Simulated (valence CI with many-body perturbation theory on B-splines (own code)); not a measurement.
## Level structure of At LXXIX

Computed by relativistic CI+MBPT: five valence electrons over a frozen Dirac-Fock core [He], a basis of 11 s, 11 p, 10 d, 8 f, 5 g, 2 h functions for each j, with the one-electron correlation potential Σ1 (screened to all orders), the two-electron term Σ2, the three-electron term Σ3, Breit, model QED; selected single and double excitations, second order for the rest, scaled by the run's own slope (own B-spline code, finite nucleus).

No measured spectrum was set against this ion. As an estimate, large intervals hold to a few tenths of a per cent, small ones and those within an open d or f shell to about a per cent. Among the levels kept, up to 7900 cm⁻¹ of a level comes from second order outside the variational space, and about a tenth of that is noise between levels of different J, which matters for small intervals.

Levels 1 to 45 of 205, with energies above the lowest level, (2s^2 2p1/2^2 2p3/2) J=3/2. "Leading %" is the weight of the configuration and term that name the level; weights of strongly mixed levels are sums over their largest components and can fall short, so below about 35 % the name and the second component can differ from the true leading terms, or belong to a minority configuration. In the jj column 3d3/2^4 stands for four electrons in 3d with j = 3/2. Lifetimes count E1, E2, E3, M1 and M2 decay at the calculated energies, and are blank where another channel may lead or the interval is too uncertain; long ones can be off by a factor of two.

| No. | Configuration | Term | J | E (eV) | Leading % | g | Lifetime | Leading jj |
| --- | --- | --- | --- | --- | --- | --- | --- | --- |
| 1 | 2s2 2p3 | 2P° | 3/2 | 0 | 49 | 1.294 |  | 2s^2 2p1/2^2 2p3/2 (100 %) |
| 2 | 2s2 2p3 | 4S° | 3/2 | 2678 | 56 | 1.423 | 5.81 ps | 2s^2 2p1/2 2p3/2^2 (100 %) |
| 3 | 2s2 2p3 | 2D° | 5/2 | 2700 | 100 | 1.148 | 33.0 ps | 2s^2 2p1/2 2p3/2^2 (100 %) |
| 4 | 2s2 2p3 | 2P° | 1/2 | 2767 | 100 | 0.596 | 10.8 ps | 2s^2 2p1/2 2p3/2^2 (100 %) |
| 5 | 2s 2p4 | 4P | 5/2 | 3113 | 69 | 1.424 | 83.0 fs | 2s 2p1/2^2 2p3/2^2 (100 %) |
| 6 | 2s 2p4 | 2S | 1/2 | 3243 | 66 | 1.960 | 23.9 fs | 2s 2p1/2^2 2p3/2^2 (100 %) |
| 7 | 2s 2p4 | 2P | 3/2 | 3244 | 53 | 1.157 | 12.5 fs | 2s 2p1/2^2 2p3/2^2 (100 %) |
| 8 | 2s2 2p3 | 2P° | 3/2 | 5453 | 51 | 1.278 | 1.81 ps | 2s^2 2p3/2^3 (99 %) |
| 9 | 2s 2p4 | 4P | 3/2 | 5826 | 86 | 1.580 | 25.6 fs | 2s 2p1/2 2p3/2^3 (100 %) |
| 10 | 2s 2p4 | 2D | 5/2 | 5870 | 69 | 1.270 | 25.7 fs | 2s 2p1/2 2p3/2^3 (100 %) |
| 11 | 2s 2p4 | 2P | 1/2 | 5955 | 65 | 1.322 | 10.4 fs | 2s 2p1/2 2p3/2^3 (100 %) |
| 12 | 2s 2p4 | 2D | 3/2 | 5961 | 56 | 0.985 | 10.5 fs | 2s 2p1/2 2p3/2^3 (100 %) |
| 13 | 2p5 | 2P° | 3/2 | 6441 | 99 | 1.286 | 8.57 fs | 2p1/2^2 2p3/2^3 (99 %) |
| 14 | 2s 2p4 | 4P | 1/2 | 8658 | 41 | 1.889 | 12.3 fs | 2s 2p3/2^4 (100 %) |
| 15 | 2p5 | 2P° | 1/2 | 9157 | 100 | 0.596 | 6.37 fs | 2p1/2 2p3/2^4 (100 %) |
| 16 | 2s2 2p2 3s | 4P | 1/2 | 11598 | 45 | 1.979 | 2.15 fs | 2s^2 2p1/2^2 3s (100 %) |
| 17 | 2s2 2p2 3p | 2P° | 1/2 | 11730 | 47 | 0.637 | 148 fs | 2s^2 2p1/2^2 3p1/2 (100 %) |
| 18 | 2s2 2p2 3p | 2P° | 3/2 | 12537 | 36 | 1.314 | 102 fs | 2s^2 2p1/2^2 3p3/2 (100 %) |
| 19 | 2s2 2p2 3d | 2D | 3/2 | 12643 | 43 | 0.777 | 2.17 fs | 2s^2 2p1/2^2 3d3/2 (100 %) |
| 20 | 2s2 2p2 3d | 2D | 5/2 | 12850 | 37 | 1.182 | 383 as | 2s^2 2p1/2^2 3d5/2 (100 %) |
| 21 | 2s2 2p2 3s | 4P | 3/2 | 14300 | 88 | 1.642 | 3.47 fs | 2s^2 2p1/2 2p3/2 3s (100 %) |
| 22 | 2s2 2p2 3s | 2P | 1/2 | 14312 | 67 | 1.283 | 1.57 fs | 2s^2 2p1/2 2p3/2 3s (100 %) |
| 23 | 2s2 2p2 3s | 2D | 5/2 | 14319 | 66 | 1.289 | 3.09 fs | 2s^2 2p1/2 2p3/2 3s (100 %) |
| 24 | 2s2 2p2 3s | 2D | 3/2 | 14327 | 64 | 0.934 | 1.66 fs | 2s^2 2p1/2 2p3/2 3s (100 %) |
| 25 | 2s2 2p2 3p | 4P° | 1/2 | 14430 | 49 | 1.723 | 236 fs | 2s^2 2p1/2 2p3/2 3p1/2 (100 %) |
| 26 | 2s2 2p2 3p | 4D° | 3/2 | 14436 | 54 | 1.111 | 198 fs | 2s^2 2p1/2 2p3/2 3p1/2 (100 %) |
| 27 | 2s2 2p2 3p | 2F° | 5/2 | 14448 | 50 | 1.024 | 157 fs | 2s^2 2p1/2 2p3/2 3p1/2 (100 %) |
| 28 | 2s2 2p2 3p | 2P° | 3/2 | 14504 | 43 | 1.287 | 107 fs | 2s^2 2p1/2 2p3/2 3p1/2 (99 %) |
| 29 | 2s 2p3 3s | 4P° | 5/2 | 14687 | 49 | 1.567 | 4.24 fs | 2s 2p1/2^2 2p3/2 3s (100 %) |
| 30 | 2s 2p3 3s | 2P° | 3/2 | 14722 | 36 | 1.399 | 1.82 fs | 2s 2p1/2^2 2p3/2 3s (99 %) |
| 31 | 2s 2p3 3s | 2P° | 1/2 | 14804 | 43 | 0.821 | 1.65 fs | 2s 2p1/2^2 2p3/2 3s (100 %) |
| 32 | 2s 2p3 3s | 2P° | 3/2 | 14816 | 39 | 1.362 | 3.49 fs | 2s 2p1/2^2 2p3/2 3s (100 %) |
| 33 | 2s 2p3 3p | 2D | 5/2 | 14830 | 27 | 1.303 | 1.06 fs | 2s 2p1/2^2 2p3/2 3p1/2 (100 %) |
| 34 | 2s 2p3 3p | 4P | 3/2 | 14831 | 30 | 1.631 | 2.72 fs | 2s 2p1/2^2 2p3/2 3p1/2 (100 %) |
| 35 | 2s 2p3 3p | 2P | 1/2 | 14936 | 36 | 1.258 | 1.00 fs | 2s 2p1/2^2 2p3/2 3p1/2 (100 %) |
| 36 | 2s 2p3 3p | 2D | 3/2 | 14937 | 36 | 0.953 | 1.52 fs | 2s 2p1/2^2 2p3/2 3p1/2 (100 %) |
| 37 | 2s2 2p2 3p | 4D° | 5/2 | 15225 | 52 | 1.398 | 95.5 fs | 2s^2 2p1/2 2p3/2 3p3/2 (100 %) |
| 38 | 2s2 2p2 3p | 2P° | 1/2 | 15230 | 37 | 1.546 | 80.7 fs | 2s^2 2p1/2 2p3/2 3p3/2 (100 %) |
| 39 | 2s2 2p2 3p | 2D° | 3/2 | 15235 | 53 | 1.099 | 82.2 fs | 2s^2 2p1/2 2p3/2 3p3/2 (100 %) |
| 40 | 2s2 2p2 3p | 2F° | 7/2 | 15241 | 66 | 1.202 | 84.1 fs | 2s^2 2p1/2 2p3/2 3p3/2 (100 %) |
| 41 | 2s2 2p2 3p | 4S° | 3/2 | 15267 | 34 | 1.410 | 108 fs | 2s^2 2p1/2 2p3/2 3p3/2 (100 %) |
| 42 | 2s2 2p2 3p | 2D° | 5/2 | 15276 | 67 | 1.161 | 86.1 fs | 2s^2 2p1/2 2p3/2 3p3/2 (100 %) |
| 43 | 2s2 2p2 3p | 2P° | 1/2 | 15305 | 87 | 0.603 | 59.4 fs | 2s^2 2p1/2 2p3/2 3p3/2 (100 %) |
| 44 | 2s2 2p2 3d | 4F | 3/2 | 15348 | 43 | 0.915 | 1.05 fs | 2s^2 2p1/2 2p3/2 3d3/2 (100 %) |
| 45 | 2s2 2p2 3d | 4F | 5/2 | 15349 | 52 | 0.943 | 2.94 fs | 2s^2 2p1/2 2p3/2 3d3/2 (100 %) |

The ionisation energy to 2s2 2p2 3P_0 of the next ion comes out as 22425 eV (NIST: 22420 ± 120 eV (theoretical)). All 205 levels together are meant to be complete up to 18930 eV.

Timing: the run behind this took 1.9 min on one thread of Arm Neoverse V2. The host was shared, so the time is rough.
